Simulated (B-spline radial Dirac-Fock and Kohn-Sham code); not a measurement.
Method: Dirac-Fock (average of configuration) total-energy differences with a finite nucleus, the Breit interaction including its frequency dependence, and self-energy and vacuum-polarisation corrections. Computed with a B-spline atomic structure program. Free neutral atoms.

Q: Order these X-ray lines by photon energy, lowest first.
A. Te Kα2
B. Xe Kβ2'
C. Lr Lγ3
D. Tl Lγ3
E. Md Lγ5
F. At Lβ5

A: F (14170.2 eV), D (14737.2 eV), E (25408.1 eV), A (27199.3 eV), C (28566.1 eV), B (34406.7 eV).
